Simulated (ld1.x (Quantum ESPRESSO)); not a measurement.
Logarithmic derivatives: Po (Z = 84), TM

Po, norm-conserving Troullier–Martins (Kleinman–Bylander form), made with ld1.x (Quantum ESPRESSO) 7.5 (BLYP, scalar-relativistic). Core [Xe] 4f14 5d10, reference 6s2 6p3.5 (charge +0.5). Waves: 6p (bound): rc 1.15 bohr; 6d channel at -0.05 Ry: rc 1.40 bohr; 6s (bound): rc 1.42 bohr. Local part: the s channel. Core correction: a·sin(br)/r model core, default radius (core density twice the valence density).

The phase is arctan(r·u′/u) with u = r·R(r), unwrapped; energies in Ry, scanned from -4 to 5 Ry. A pole is an energy at which the radial function vanishes at the test radius. The pseudo phase is shifted by a multiple of π to meet the all-electron one at the reference energy, and phase errors are pseudo minus all-electron; the curves can meet again beyond the range given. Levels narrower than the energy grid can be missing from the lists of poles. Where the grid stepped over a known ghost or core level, its pole and its step of π were put in at the level’s energy.

**Question.** For each channel, where are the poles, and over which energies does the pseudopotential scatter like the atom?

**Answer.**

```
channel  radius (bohr)  reference energy (Ry)  poles, all-electron  poles, pseudo  unbroken range about the reference energy with phases within 0.05 rad  phase error 1 Ry above the reference energy (rad)
      s           1.55                  -1.52                 none           0.84                                                             below -0.7                                             -0.102
      p           1.55                  -0.66                 none           none                                                            -3.3 to 1.7                                             +0.006
      d           1.55                  -0.05         -2.73, -0.45          -0.45                                                             above -2.7                                             -0.001
```

An occupied level of the Bessel-basis test differs from the generator's by 0.26 Ry, so cutoffs and ghosts were not judged.

Phases in the p channel:

| E (Ry) | all-electron | pseudo |
| --- | --- | --- |
| -4.00 | 1.368 | 1.495 |
| -3.76 | 1.359 | 1.450 |
| -3.52 | 1.349 | 1.417 |
| -3.28 | 1.339 | 1.390 |
| -3.04 | 1.329 | 1.367 |
| -2.80 | 1.319 | 1.347 |
| -2.56 | 1.308 | 1.330 |
| -2.32 | 1.297 | 1.313 |
| -2.08 | 1.286 | 1.297 |
| -1.84 | 1.274 | 1.281 |
| -1.60 | 1.261 | 1.265 |
| -1.36 | 1.247 | 1.249 |
| -1.12 | 1.232 | 1.233 |
| -0.88 | 1.216 | 1.216 |
| -0.64 | 1.199 | 1.199 |
| -0.40 | 1.180 | 1.181 |
| -0.16 | 1.160 | 1.161 |
| 0.08 | 1.137 | 1.140 |
| 0.32 | 1.112 | 1.118 |
| 0.56 | 1.084 | 1.093 |
| 0.80 | 1.052 | 1.067 |
| 1.04 | 1.016 | 1.038 |
| 1.28 | 0.976 | 1.005 |
| 1.52 | 0.929 | 0.969 |
| 1.76 | 0.874 | 0.929 |
| 2.00 | 0.811 | 0.883 |
| 2.24 | 0.737 | 0.832 |
| 2.48 | 0.649 | 0.774 |
| 2.72 | 0.546 | 0.707 |
| 2.96 | 0.427 | 0.631 |
| 3.20 | 0.289 | 0.544 |
| 3.44 | 0.137 | 0.446 |
| 3.68 | -0.026 | 0.335 |
| 3.92 | -0.192 | 0.213 |
| 4.16 | -0.352 | 0.082 |
| 4.40 | -0.498 | -0.055 |
| 4.64 | -0.628 | -0.193 |
| 4.88 | -0.741 | -0.327 |

The run behind this took 7.1 s of wall time on one thread (processor not recorded).
